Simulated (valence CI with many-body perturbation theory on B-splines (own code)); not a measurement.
Results of a calculation; reference values are marked as such.
# From CI to CI+MBPT in Og14+

Level of theory: configuration interaction combined with many-body perturbation theory (CI+MBPT): four valence electrons over a frozen Dirac-Fock core [Rn] 5f14, a basis of 9 s, 9 p, 10 d, 8 f, 5 g, 3 h, 1 i functions for each j, with the one-electron correlation potential Σ1 (screened to all orders), the two-electron term Σ2, the three-electron term Σ3, Breit, model QED; selected single and double excitations, second order for the rest (own B-spline code, finite nucleus).

No measured spectrum was set against this ion. As an estimate, terms of the open shell hold to 2 to 4 % of their energy, and close levels can change places. Core correlation moves these levels by up to 17000 cm⁻¹, and in measured spectra 5 to 20 % of such shifts remained as error; rates that hang on mixing are uncertain with them. The list stops below the first excitations out of the core. The start configuration was taken from a lighter ion of the sequence.

Each rung adds one term. CI alone is the Dirac-Coulomb CI over the frozen core; QED comes last and gives the full result, which names the levels. Energies are above (6d3/2^4) J=0 on the same rung, in cm⁻¹.

Levels are named by their leading jj configuration (3d3/2^4 stands for four electrons in 3d with j = 3/2), which in mixed levels can hold well under half, so a name can repeat and another be missing. Letters in brackets count levels of one name in rising energy.

```
                    Level  CI alone     Σ1     Σ2    Σ3  Breit    QED    Full
      (6d3/2^3 6d5/2) J=1     58894  +3229   +433  +105   -831   +159   61989
      (6d3/2^3 6d5/2) J=4     75381  +3310   +162   -57   -848   +158   78106
      (6d3/2^3 6d5/2) J=2     76235  +3469   +178   -17   -860   +169   79174
      (6d3/2^3 6d5/2) J=3     81004  +3439    -24   -96   -853   +165   83635
(6d3/2^2 6d5/2^2) J=0 [a]    128737  +6461  +1828   -27  -1647   +318  135671
(6d3/2^2 6d5/2^2) J=2 [a]    129604  +6332  +1148   +33  -1596   +315  135836
(6d3/2^2 6d5/2^2) J=4 [a]    133660  +6538   +936   +41  -1672   +319  139822
(6d3/2^2 6d5/2^2) J=3 [a]    135087  +6516   +732   -58  -1654   +319  140942
    (6d3/2^2 6d5/2^2) J=5    141534  +6539   +549  -101  -1694   +318  147146
    (6d3/2^2 6d5/2^2) J=1    143618  +6593  +1390   -63  -1668   +336  150205
    (6d3/2^2 6d5/2^2) J=6    146304  +6581   +483   -56  -1742   +319  151889
(6d3/2^2 6d5/2^2) J=3 [b]    149570  +6501   +823  -168  -1650   +322  155397
(6d3/2^2 6d5/2^2) J=2 [b]    150822  +6571  +1057  -150  -1660   +336  156976
(6d3/2^2 6d5/2^2) J=4 [b]    151373  +6608   +923  -274  -1690   +322  157262
(6d3/2^2 6d5/2^2) J=2 [c]    165100  +6644  +2041  -234  -1651   +335  172235
(6d3/2^2 6d5/2^2) J=4 [c]    172490  +6751   +271  -328  -1699   +332  177817
(6d3/2^2 6d5/2^2) J=2 [d]    185099  +6858   +988  -471  -1693   +345  191126
(6d3/2^2 6d5/2^2) J=0 [b]    200442  +7326  +2158  -476  -1777   +370  208042
  (6d3/2 6d5/2^3) J=4 [a]    204319  +9650  +2227  -108  -2473   +479  214094
  (6d3/2 6d5/2^3) J=3 [a]    204696  +9678  +2437  -145  -2462   +483  214688
  (6d3/2 6d5/2^3) J=1 [a]    209884  +9657  +2955  -229  -2450   +488  220306
      (6d3/2 6d5/2^3) J=5    213475  +9811  +1883  -157  -2530   +488  222969
      (6d3/2 6d5/2^3) J=6    215468  +9828  +1708  -141  -2555   +483  224790
  (6d3/2 6d5/2^3) J=2 [a]    219963  +9718  +2704  -228  -2466   +499  230190
  (6d3/2 6d5/2^3) J=3 [b]    223896  +9772  +2346  -363  -2491   +494  233654
      (6d3/2 6d5/2^3) J=0    235375  +9458  +1938  -842  -2408   +477  243998
  (6d3/2 6d5/2^3) J=1 [b]    239021  +9790  +2303  -496  -2451   +503  248670
  (6d3/2 6d5/2^3) J=3 [c]    240111  +9856  +2274  -522  -2492   +498  249725
  (6d3/2 6d5/2^3) J=4 [b]    242027  +9825  +2468  -506  -2495   +496  251815
  (6d3/2 6d5/2^3) J=2 [b]    245667  +9799  +2144  -681  -2466   +498  254961
         (6d3/2^3 7s) J=1    268100  +2303  +5449  +652   +488  +1911  278903
```

The middle columns are the shifts that each term adds.

How does the ionisation energy move along the ladder, and which term matters most?

CI alone 250.96, + Σ1 253.20, + Σ2 254.38, + Σ3 254.36, + Breit 254.20, + QED 254.24 eV. The largest step is Σ1, 2.23 eV.

Timing: the calculation behind this took 4.3 min (wall time) on one thread of Arm Neoverse V2. The host was shared with other jobs.
